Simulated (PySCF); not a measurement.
Two species compared at the same levels of theory.

First species: C3H6F2OSi.
Structure used (GFN2-xTB), in Å, numbered top down from 1:
```
atom  x, y, z in Å
F1     3.815    0.871   -0.347
C2     2.545    0.508   -0.588
C3     1.668    0.437    0.401
O4     0.392    0.077    0.183
Si5   -0.858   -0.078    1.223
C6    -2.233   -0.621    0.019
F7    -3.410   -0.810    0.716
H8     2.352    0.298   -1.627
H9     1.956    0.669    1.418
H10   -0.587   -1.105    2.229
H11   -1.177    1.200    1.860
H12   -2.450    0.126   -0.749
H13   -2.017   -1.571   -0.478
```

Second species: C₆H₅NP₂.
Numbering: `[CH3:1][c:2]1[p:3][cH:4][p:5][cH:6][c:7]1[C:8]#[N:9]` (hydrogens: H10, H11, H12 on C1; H13 on C4; H14 on C6)

Levels: wB97X-D/def2-SVPD for dipole moment, HOMO energy, LUMO energy, HOMO–LUMO gap, static isotropic polarisability and electronic spatial extent ⟨r²⟩ about the centre of nuclear charge; TDDFT wB97X-D/def2-SVPD for lowest singlet excitation; TDA wB97X-D/def2-SVPD for lowest triplet excitation (Tamm–Dancoff); GFN2-xTB for rotational constant A and rotational constant C. Geometries: GFN2-xTB. All species are isolated and taken at one optimised geometry, non-relativistic unless stated. Electronic properties by PySCF.

Dipoles, sizes and rotational constants follow the conformer. The torsions of the flexible species, by atom-mapped SMILES:
- `[F:1]/[CH:2]=[CH:3]/[O:4][SiH2:5][CH2:6][F:7]`: C2–C3–O4–Si5 180°, C3–O4–Si5–C6 180°, O4–Si5–C6–F7 180°

Values for the first species:

| Item | Value |
| --- | --- |
| Dipole moment | 0.24 D |
| HOMO energy | -8.86 eV |
| LUMO energy | 1.48 eV |
| HOMO–LUMO gap | 10.34 eV |
| Lowest singlet excitation | 6.14 eV |
| Lowest triplet excitation (Tamm–Dancoff) | 4.25 eV |
| Static isotropic polarisability | 68.4 au |
| Electronic spatial extent ⟨r²⟩ about the centre of nuclear charge | 1587 bohr² |
| Rotational constant A | 11.483 GHz |
| Rotational constant C | 0.625 GHz |

Estimate the same properties for the second species, and the change in each.

```tsv
property	first	second	second less first
dipole moment	0.24 D	2.73 D	+2.49 D
HOMO energy	-8.86 eV	-9.31 eV	-0.45 eV
LUMO energy	1.48 eV	-1.04 eV	-2.52 eV
HOMO–LUMO gap	10.34 eV	8.27 eV	-2.07 eV
lowest singlet excitation	6.14 eV	4.03 eV	-2.11 eV
lowest triplet excitation (Tamm–Dancoff)	4.25 eV	2.89 eV	-1.36 eV
static isotropic polarisability	68.4 au	123.7 au	+55.3 au
electronic spatial extent ⟨r²⟩ about the centre of nuclear charge	1587 bohr²	1555 bohr²	-32 bohr²
rotational constant A	11.483 GHz	1.807 GHz	-9.676 GHz
rotational constant C	0.625 GHz	0.678 GHz	+0.053 GHz
```

On the first: The polarisability is 10.14 Å³ as a volume (1 au = 0.148185 Å³), or 1.07 au for each of the 64 electrons. In wavenumbers S1 is 49500 cm⁻¹ (1 eV = 8065.54 cm⁻¹).

On the second: In atomic units the dipole is 1.07 e·bohr (1 au = 2.5417 D). The principal polarisabilities are 73.4, 138.5 and 159.2 au; their mean is the isotropic value.

Cost: of two timed runs behind this (TDDFT wB97X-D/def2-SVPD; inputs of 13 to 14 atoms), the shorter took 58 s of wall time and the longer 1.9 min, on one thread of Arm Neoverse N1 (where recorded). Some hosts were shared with other jobs.
